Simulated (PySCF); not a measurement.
Match the calculated data to a structure.

All candidates are C2H15NOSi4.

| technique | computed result |
| --- | --- |
| NMR, other nuclei | isotropic shieldings of nuclei other than C and H, by class: 237 (1 N), 293 (1 O), 363 (1 Si), 369 (1 Si), 469 (1 Si), 485 (1 Si) ppm [GIAO PBE0/pcSseg-1] |
| Dipole | 2.15 D [PBE0/pcSseg-1] |
| Rotational structure | rotational constants A, B, C: 1.360, 0.500, 0.471 GHz [GFN2-xTB] |
| 13C NMR | chemical shifts (computed TMS as zero) by class: 13.0 (1 C), 11.2 (1 C) ppm [GIAO PBE0/pcSseg-1] |
| 1H NMR | chemical shifts (computed TMS as zero) by class: 6.02 (1 H), 5.21 (1 H), 5.05 (1 H), 3.51 (3 H), 3.43 (1 H), 3.16 (1 H), 1.53 (3 H), 0.97 (1 H), 0.54 (2 H), 0.46 (1 H) ppm [GIAO PBE0/pcSseg-1] |

The electronic properties come from PySCF, for the isolated species, density fitting. Levels stand in brackets. One conformer (not necessarily the lowest) at the GFN2-xTB geometry, without solvent, vibrations or thermal averaging. NMR values are class means; diastereotopic atoms form classes of their own.

Problem. Which candidate is it?
A. `CC[SiH2]O[Si@@H](N)[SiH2][SiH3]`
B. `C[SiH2][SiH2][Si@](C)(O)[SiH2]N`
C. `C[SiH2][Si@H](O[SiH3])N(C)[SiH3]`
D. `COC[SiH2][SiH2]N([SiH3])[SiH3]`

Solution. A. It is `CC[SiH2]O[Si@@H](N)[SiH2][SiH3]`. Numbering: `[CH3:1][CH2:2][SiH2:3][O:4][Si@@H:5]([NH2:6])[SiH2:7][SiH3:8]`. Its formula, C2H15NOSi4, gives 0 degrees of unsaturation, so no ring and no π bond. 2 carbons fall into 2 classes; from least to most shielded: sp3 carbon bound to silicon [C2] (13.0 ppm), methyl carbon [C1] (11.2 ppm). Hydrogen classes from least to most shielded: 1 H on an oxygen-bound silicon, Si5 (6.02 ppm), 1 H on an oxygen-bound silicon, Si3 (5.21 ppm), 1 H on an oxygen-bound silicon, Si3 (5.05 ppm), 3 H on an SiH3 silicon, Si8 (3.51 ppm), 1 H on an SiH2 silicon, Si7 (3.43 ppm), 1 H on an SiH2 silicon, Si7 (3.16 ppm), 3 H on a methyl carbon, C1 (1.53 ppm, a mean of values up to 1.1 ppm apart in this geometry), 1 H on an sp3 carbon bound to silicon, C2 (0.97 ppm), 2 H on a silicon-bound nitrogen, N6 (0.54 ppm, a mean of values up to 0.6 ppm apart in this geometry), 1 H on an sp3 carbon bound to silicon, C2 (0.46 ppm). The other shieldings belong to: 237 ppm, silicon-bound nitrogen [N6]; 293 ppm, siloxane oxygen [O4]; 363 ppm, oxygen-bound silicon [Si5]; 369 ppm, oxygen-bound silicon [Si3]; 469 ppm, SiH3 silicon [Si8]; 485 ppm, SiH2 silicon [Si7]. The optimised geometry has point group C1 and is an asymmetric top.

The others, at the same levels:
- `C[SiH2][Si@H](O[SiH3])N(C)[SiH3]` fails: its computed 13C shifts are 40.1 (1 C), -10.4 (1 C) ppm, 1H shifts are 5.30 (1 H), 5.14 (3 H), 4.73 (3 H), 4.02 (1 H), 3.82 (1 H), 3.04 (3 H), 0.05 (3 H) ppm and rotational constant A is 0.965 GHz (against 1.360 GHz).
- `COC[SiH2][SiH2]N([SiH3])[SiH3]` fails: its computed 13C shifts are 65.5 (1 C), 64.3 (1 C) ppm, 1H shifts are 5.14 (2 H), 4.74 (6 H), 4.17 (2 H), 3.42 (3 H), 3.38 (2 H) ppm and rotational constant A is 1.770 GHz (against 1.360 GHz).
- `C[SiH2][SiH2][Si@](C)(O)[SiH2]N` fails: its computed 13C shifts are 6.0 (1 C), -7.9 (1 C) ppm, 1H shifts are 4.99 (1 H), 4.94 (1 H), 4.24 (1 H), 4.05 (1 H), 3.49 (1 H), 3.19 (1 H), 0.49 (3 H), 0.43 (3 H), 0.42 (1 H), -0.11 (2 H) ppm and rotational constant A is 1.169 GHz (against 1.360 GHz).

Each candidate is one conformer, not necessarily the lowest. Dipoles, sizes and rotational constants follow the conformer. The torsions of the flexible species, by atom-mapped SMILES:
- `[CH3:1][SiH2:2][Si@H:3]([O:4][SiH3:5])[N:6]([CH3:7])[SiH3:8]`: C1–Si2–Si3–O4 161°, Si2–Si3–O4–Si5 -68°, Si2–Si3–N6–C7 -144°
- `[CH3:1][O:2][CH2:3][SiH2:4][SiH2:5][N:6]([SiH3:7])[SiH3:8]`: C1–O2–C3–Si4 174°, O2–C3–Si4–Si5 -34°, C3–Si4–Si5–N6 -164°, Si4–Si5–N6–Si7 120°

The conformers of `CC[SiH2]O[Si@@H](N)[SiH2][SiH3]` and `C[SiH2][SiH2][Si@](C)(O)[SiH2]N` aren't listed.

Timing: 4 timed runs behind this (PBE0/pcSseg-1 NMR shielding; inputs of 23 atoms) took 70 s to 3.4 min of wall time each, on one thread of various Arm Neoverse and Intel Xeon processors. The hosts were shared, so the times are rough.
